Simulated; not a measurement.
Isolated molecules relaxed with PBE0-D4/def2-TZVP; ΔE leaves out vibrations. CCSD(T)/CBS adds triple-zeta CCSD(T) − MP2 to the extrapolated MP2 energy (def2 sets, frozen cores). DFT in def2-TZVPP. Elements past krypton have def2 core potentials. For In outer-core shells are correlated without core-valence functions, which leaves a few kJ/mol of doubt a bond.

Consider the β-hydride elimination: `C[CH](C)[InH2]` → `[InH3]` + `C=CC`.

| species | revPBE energy (Eh) |
| --- | --- |
| `C[CH](C)[InH2]` | -309.88565 |
| `[InH3]` | -191.94246 |
| `C=CC` | -117.91447 |

Problem. Work out ΔE.

Solution. ΔE = (-191.94246) + (-117.91447) − (-309.88565) = 0.02872 Eh = +18.0 kcal/mol. CCSD(T)/CBS gives +25.0 kcal/mol.

Largest T1 diagnostic among the species: 0.014.

At CCSD(T), def2-SVP lies −2.9 kcal/mol from the extrapolated value and def2-TZVPP −1.6 kcal/mol. The D4 term adds +3.8 kcal/mol with B3LYP and +2.1 kcal/mol with PBE0; it sums over pairs of atoms, weighted by their polarisabilities, and B3LYP, whose exchange is more repulsive, gets the larger term. Leaving LDA and LC-ωPBE aside and taking each functional with its dispersion term where it has one, the values, not all of them listed here, spread over 7.4 kcal/mol, from BLYP-D4 to PBE-QIDH. LDA lies +8.3 kcal/mol from PBE without D4.

B3LYP here is the variant with VWN-RPA as its local correlation; programs differ in this.

Wall times of runs on species here (4 to 13 atoms): CCSD(T)/def2-SVP single point (3 runs), 0.6 to 16 s each; PBE0-D4/def2-TZVP vibrational analysis (3 runs), 30 s to 10 min each. They ran on 2 threads (processor not recorded). The program was a development build.
